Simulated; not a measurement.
Coupled-cluster diagnostics for Fe(C5H4CH2OH)2 (C12H14FeO2).

Geometry of the singlet (PBE-D4/def2-SVP):

```xyz
29

C    -1.198    1.592   -0.313
C    -0.983    2.787   -1.197
C    -1.972    0.419   -0.645
C    -1.998   -0.446    0.502
C    -1.249    0.189    1.556
C    -0.766    1.449    1.059
C     1.240   -1.549    0.362
C     1.265   -2.496    1.527
C     0.630   -1.798   -0.923
C     0.905   -0.678   -1.779
C     1.695    0.269   -1.036
C     1.912   -0.272    0.279
Fe   -0.079   -0.081   -0.093
O    -2.126    3.631   -1.256
O     2.197   -3.555    1.346
H    -0.069    3.335   -0.857
H    -0.791    2.459   -2.239
H    -2.372    3.835   -0.335
H    -2.440    0.221   -1.618
H    -2.482   -1.429    0.559
H    -1.066   -0.225    2.556
H    -0.142    2.165    1.610
H     1.455   -1.919    2.466
H     0.273   -2.981    1.644
H     3.054   -3.140    1.130
H     0.040   -2.686   -1.184
H     0.553   -0.553   -2.812
H     2.054    1.239   -1.404
H     2.460    0.217    1.096
```

Correlated methods freeze 19 core orbitals; core or outer-core shells of Fe are correlated, in sets that lack core-valence functions.

**Question.** Estimate the CCSD(T) correlation energy, the shares of MP2 and (T), T1 and the reference's ⟨S²⟩ for: charge 0, singlet, own geometry in def2-SVP; and the rough time on 2 threads of AMD EPYC 7R13 on a shared host and a share (18 GiB) of an NVIDIA H100 80GB HBM3.

**Answer.** 
```tsv
state	basis	correlation (eV)	MP2 share (%)	(T) share (%)	T1	⟨S²⟩ (pure)	wall time	remarks
charge 0, singlet, own geometry	def2-SVP	-72.843	93.5	4.6	0.038	0.00 (0.00)	20 s	restricted SCF unstable
```
Customary marks for T1 are 0.02 (closed shells), 0.045 (open shells) and about 0.05 (3d metals). T1 exceeds 0.02 in 1 of 1 rows and 0.045 in 0; the higher it lies, the less the single-reference result can be trusted.
